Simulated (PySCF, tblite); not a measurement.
## Complex of Zn2+ and 5 × water

A gas-phase complex of Zn2+ and 5 × water; charge +2, singlet. The structure comes from a short search (6 tight-binding starts) and was relaxed by PBE0-D3(BJ)/def2-SVPD; another way of binding may lie lower. No frequency run checks that it is a minimum.

Parts: 1 = Zn2+ ([Zn+2]), atoms 1, charge +2; 2 = water (O), atoms 2–4; 3 = water (O), atoms 5–7; 4 = water (O), atoms 8–10; 5 = water (O), atoms 11–13; 6 = water (O), atoms 14–16.

Coordinates in Å:
```
Zn1     0.514   -0.017    0.514
O2      1.203   -1.885    0.918
H3      1.426   -2.206    1.802
H4      1.174   -2.655    0.333
O5     -0.024    0.259    2.501
H6      0.421    0.881    3.094
H7     -0.698   -0.202    3.017
O8      1.779    1.583    0.765
H9      2.746    1.539    0.756
H10     1.541    2.510    0.622
O11    -1.391    0.359   -0.092
H12    -1.851   -0.066   -0.829
H13    -2.051    0.859    0.408
O14     0.999   -0.346   -1.486
H15     1.790   -0.800   -1.805
H16     0.699    0.214   -2.214
```

Contacts between parts, classed by geometry: Zn1···O2 2.033 Å (bond); Zn1···O11 2.034 Å (bond); Zn1···O8 2.055 Å (bond); Zn1···O5 2.077 Å (bond); Zn1···O14 2.084 Å (bond).

The parts are joined by the bonds Zn1–O2 and Zn1–O11 and Zn1–O8 and Zn1–O5 and Zn1–O14, so these are energies of forming such bonds; deforming the relaxed parts to their shape in the adduct costs 0.4 kcal/mol, which the interaction energies leave out.

Interaction energies are complex less parts, with the parts frozen as they stand in it; counterpoise-corrected, in kcal/mol (PySCF).

(1) How strongly do the parts interact, level by level?

(2) What holds them together? Decompose the wB97M-D3(BJ)/def2-SVPD energy: frozen parts, their antisymmetrised product, then relaxation.

The parts were also relaxed and run alone, at the levels used for the complex: shieldings by PBE0/pcSseg-1; core levels by delta-SCF with SCAN, pcX-2 on the ionised atom and pcseg-1 elsewhere, spin-free X2C.

Values alone: shielding of Zn1 (ppm): 2507.0; shielding of O2 (ppm): 335.3; shielding of O11 (ppm): 335.3; O2 1s core level (eV): 539.76; O8 1s core level (eV): 539.76; O11 1s core level (eV): 539.76.

(3) How do these values change when the complex forms?

Answers

(1) 
```json
{"level": "wB97M-D3(BJ)/def2-SVPD", "interaction": "-317.36", "superposition error removed": "-10.36"}
{"level": "PBE0-D3(BJ)/def2-SVPD", "interaction": "-322.50", "superposition error removed": "-9.35"}
```

(2) electrostatic -299.1, Pauli repulsion +113.7, orbital relaxation -135.6, dispersion correction -6.8 kcal/mol, which sum to the value before the counterpoise correction; the Pauli term holds the exchange-correlation of the frozen density too. Of the attraction, 68 % is electrostatic, 31 % is orbital relaxation, 2 % is dispersion correction.

(3) 
```csv
property,alone,in the complex,change
shielding of Zn1 (ppm),2507.0,1832.3,-674.7
shielding of O2 (ppm),335.3,329.9,-5.4
shielding of O11 (ppm),335.3,330.1,-5.2
O2 1s core level (eV),539.76,549.44,+9.69
O8 1s core level (eV),539.76,549.45,+9.69
O11 1s core level (eV),539.76,549.45,+9.70
```

Multiply charged ions in the gas phase bind far more strongly than in solution.

Timing: 5 timed runs behind this (inputs of 16 atoms) needed 19 to 94 s of wall time each (median 29 s), on one thread of AMD EPYC 9R14. Among them: PBE0/pcSseg-1 NMR shielding in PySCF, 19 s. The hosts were shared with other jobs, which can slow a run.
